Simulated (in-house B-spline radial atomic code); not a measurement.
Ionisation energies with and without relativity, with size and susceptibility from the Dirac run. Dirac energy differences include first-order Breit, QED and recoil terms. NIST's values go from ground level to ground level; the uncertainty of those that are theory runs from under 0.1 % in few-electron ions to several per cent in heavy many-electron ones. Computed with a B-spline radial code for spherical atoms: non-relativistic Hartree-Fock and Dirac-Hartree-Fock, averages of the configuration (point nuclei without relativity, finite nuclei with it).

| ion | configuration | configuration after | ionisation non-relativistic (eV) | ionisation Dirac Breit and QED (eV) | tabulated value (eV) | tabulated kind | radius at density 0.001 (bohr) | diamagnetic susceptibility (10⁻⁶ cm³/mol) |
| --- | --- | --- | --- | --- | --- | --- | --- | --- |
| Ne | [He] 2s2 2p6 | [He] 2s2 2p5 | 19.845 | 19.822 | 21.56454 | measured | 2.886 | -7.4167 |
| S | [Ne] 3s2 3p4 | [Ne] 3s2 3p3 | 10.694 | 10.678 | 10.36001 | measured | 4.075 | -23.21 |
| Sr | [Kr] 5s2 | [Kr] 5s1 | ? | ? | ? | measured | ? | ? |
| Ba | [Xe] 6s2 | [Xe] 6s1 | 4.134 | 4.277 | 5.211665 | measured | 5.56 | -82.027 |
| Pr | [Xe] 4f3 6s2 | [Xe] 4f3 6s1 | ? | ? | ? | semi-empirical | ? | ? |
| Eu | [Xe] 4f7 6s2 | [Xe] 4f7 6s1 | 4.496 | 4.741 | 5.670385 | measured | 5.345 | -69.867 |
| Ta | [Xe] 4f14 5d3 6s2 | [Xe] 4f14 5d3 6s1 | 5.731 | 6.562 | 7.549571 | measured | 4.963 | -57.919 |
| Cm | [Rn] 5f7 6d1 7s2 | [Rn] 5f7 7s2 | 6.504 | 4.343 | 5.992241 | measured | 5.314 | -80.238 |

(1) Fill in the row of Sr.

(2) Fill in the row of Pr.

Results:

(1) ionisation non-relativistic (eV): 4.678; ionisation Dirac Breit and QED (eV): 4.748; tabulated value (eV): 5.694867; radius at density 0.001 (bohr): 5.328; diamagnetic susceptibility (10⁻⁶ cm³/mol): -58.862.

(2) ionisation non-relativistic (eV): 4.307; ionisation Dirac Breit and QED (eV): 4.499; tabulated value (eV): 5.4702; radius at density 0.001 (bohr): 5.459; diamagnetic susceptibility (10⁻⁶ cm³/mol): -76.266.

Cost: 32 timed runs behind this needed 0.03 to 2.5 s of wall time each (median 0.57 s), on one thread (processor not recorded).
